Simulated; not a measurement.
The gradient vanishes at this geometry of C2H8Ge2 (drawn as C=[CH][GeH2][GeH3]) (point group Cs).

```xyz
12

C     -2.5176    -0.5797    -0.0299
C     -1.1943    -0.6978    -0.0031
Ge     0.0452     0.8271    -0.0207
Ge     2.3713     0.0763     0.0404
H     -3.1696    -1.4482    -0.0189
H     -3.0167     0.3837    -0.0639
H     -0.7627    -1.6945     0.0305
H     -0.1910     1.6730    -1.2910
H     -0.2355     1.7379     1.1946
H      2.6470    -0.7463     1.3144
H      3.3323     1.2798     0.0262
H      2.6915    -0.8113    -1.1784
```
Charge 0, spin multiplicity 1.

Task: A frequency calculation with B3LYP (VWN5)/def2-TZVP, restricted as run follows. What does it show?

Result: First-order saddle, 84i cm⁻¹. Harmonic wavenumbers (cm⁻¹): 84i, 68, 85, 238, 305, 313, 440, 454, 541, 566, 688, 708, 808, 872, 885, 887, 988, 1030, 1034, 1297, 1442, 1655, 2099, 2100, 2115, 2123, 2127, 3108, 3128, 3183. The lowest imaginary mode moves mainly H6, H7. Stepping along it and relaxing lowers the energy by 6.57 kJ/mol: the bonds are kept (that point against this one: another conformation, C–C–Ge–Ge torsions 114° against 180°), and the point group is then C1 (minimum).
